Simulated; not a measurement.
`CNB(N)O` + CH₄ → `CNB(C)O` + NH₃  (formal exchange of groups at a B–N bond)

Program: an electronic-structure code. Geometries: PBE0-D4/def2-TZVP. ΔE: electronic, gas phase. CBS: MP2 limit from def2 TZ/QZ plus the TZ coupled-cluster correction, frozen cores. This one scheme is used for every species. DFT in def2-TZVPP. One conformer a species, not always the lowest.

Problem. Is it downhill or uphill in electronic energy at CCSD(T)/CBS, and by how much? (An estimate is asked.)

Solution. The program gave: Uphill: ΔE = +18.7 kcal/mol.

Problem. What do these levels give: ωB97M-V, PBE0, HF/def2-TZVPP, CCSD(T)/def2-TZVPP, MP2/def2-QZVPP, MP2/CBS(def2)? (An estimate is asked.)

Solution. The calculation gave: ωB97M-V 19.4, PBE0 19.0, HF/def2-TZVPP 22.0, CCSD(T)/def2-TZVPP 18.7, MP2/def2-QZVPP 19.3, MP2/CBS(def2) 19.3 kcal/mol.

Largest T1 diagnostic among the species: 0.011.

From PBE to PBE0 (25 % exact exchange), in def2-TZVPP and without D4, ΔE moves by +0.9 kcal/mol. In def2-TZVPP, CCSD(T) changes the Hartree–Fock value by −3.3 kcal/mol (the triples alone add −0.4 kcal/mol) and MP2 changes it by −2.8 kcal/mol.

Wall times of runs on species here (4 to 13 atoms): B97M-V/def2-TZVPP single point (2 runs), 1 to 1.2 s each on 2 threads; CCSD(T)/def2-TZVPP single point (4 runs), 0.55 s to 2.3 min each on 2 to 4 threads. They ran on various AMD EPYC, Arm Neoverse and Intel Xeon processors (where recorded). Some hosts were shared with other jobs. The program was a development build.
